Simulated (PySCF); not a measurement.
**Dipole moment and polarisability of `C#CCP1(=S)CC=CC1`**

Compound: C7H9PS.
Cartesian coordinates in Å at the PBE0-D3(BJ)/def2-SVP level; atoms count from 1:
```
atom  x, y, z in Å
C1     2.5304    2.5381   -0.7713
C2     2.4624    1.3434   -0.5808
C3     2.3038   -0.0784   -0.3634
P4     0.5354   -0.6312   -0.4065
S5     0.3423   -2.5429   -0.1161
C6    -0.3622    0.5200    0.7304
C7    -1.2610    1.3093   -0.1726
C8    -1.1628    1.0983   -1.4907
C9    -0.1627    0.0867   -1.9623
H10    2.6034    3.5969   -0.9384
H11    2.6964   -0.3977    0.6160
H12    2.8260   -0.6777   -1.1273
H13    0.3517    1.1611    1.2755
H14   -0.9105   -0.0834    1.4712
H15   -1.9726    2.0239    0.2516
H16   -1.7886    1.6290   -2.2143
H17    0.6361    0.5390   -2.5746
H18   -0.6148   -0.7314   -2.5453
```

Level: PBE0/def2-SVPD (PySCF), static field, nuclei fixed, core orbitals frozen in the response. The polarisability tensor in these axes (au):

```
x   112.30   3.64  -0.16
y     3.64 150.56  -6.82
z    -0.16  -6.82 107.62
```

Problem. What are the eigenvalues, a third of the trace, and Δα (Δα² = ½Σ(αi − αj)² over the three pairs)?

Solution. Principal values 106.54, 112.00 and 151.95 au; mean 123.49 au = 18.30 Å³ = 20.36 × 10⁻⁴⁰ C²·m²/J; Δα = 42.94 au (35 % of the mean).

Problem. What is the dipole moment, and where does it point?

Solution. (0.16, 4.41, -0.69) D, 4.47 D in size, pointing from the negative to the positive side. Measured along this direction, the outermost atoms are S5 at the negative end and H10 at the positive end.

Problem. Find the Langevin capture rate constant for NH4+ (18.034 u) meeting this molecule (156.016 u), k = 2.342 × 10⁻⁹ cm³/s × √(α in Å³ / reduced mass in u).

Solution. The reduced mass is 16.17 u, so k = 2.49 × 10⁻⁹ cm³/s. The formula leaves out the permanent dipole, which adds to the capture rate.

Problem. What are the principal values of the traceless quadrupole moment, Θ = ½Σq(3rr − r²1), about the centre of nuclear charge?

Solution. -10.10, 4.21, 5.90 D·Å. The values depend on the origin, since the dipole doesn't vanish. The electronic extent ⟨r²⟩ about the same centre is 1556 bohr², a root-mean-square distance of 2.30 Å for the 82 electrons.

Problem. Orientational against electronic polarisability at 350 K (dilute gas, rigid molecules)?

Solution. In Gaussian units μ²/3kT = 137.64 Å³ against 18.30 Å³, a ratio of 7.52; the Debye molar polarisation (4π/3)N_A(α + μ²/3kT) is 393.4 cm³/mol, leaving out the vibrational part.

Problem. In TDDFT the mean static polarisability is Σ f/ω² over all singlet excitations (ω in hartree). How much of it do the 10 lowest give? Their energies (eV) and oscillator strengths: 5.40, 0.0006; 5.46, 0.0105; 5.49, 0.0003; 5.53, 0.0504; 5.89, 0.0108; 5.94, 0.0215; 6.01, 0.0032; 6.09, 0.0222; 6.11, 0.0292; 6.33, 0.0696.

Solution. They add up to 4.56 au, 3.7 % of the 123.49 au; the largest single term is 1.29 au, from the state at 6.33 eV. Terms in order: 0.02, 0.26, 0.01, 1.22, 0.23, 0.45, 0.07, 0.44, 0.58, 1.29 au. Higher excitations give the rest. The strengths listed sum to 0.218.

Geometry: PBE0-D3(BJ)/def2-SVP, one conformer, isolated molecule.

Cost: the TDDFT PBE0/def2-SVPD run behind this (18 atoms in its input) took 4.7 min on one thread of Arm Neoverse V1, with a peak memory of 1.1 GiB. The host was shared, so the time is rough.
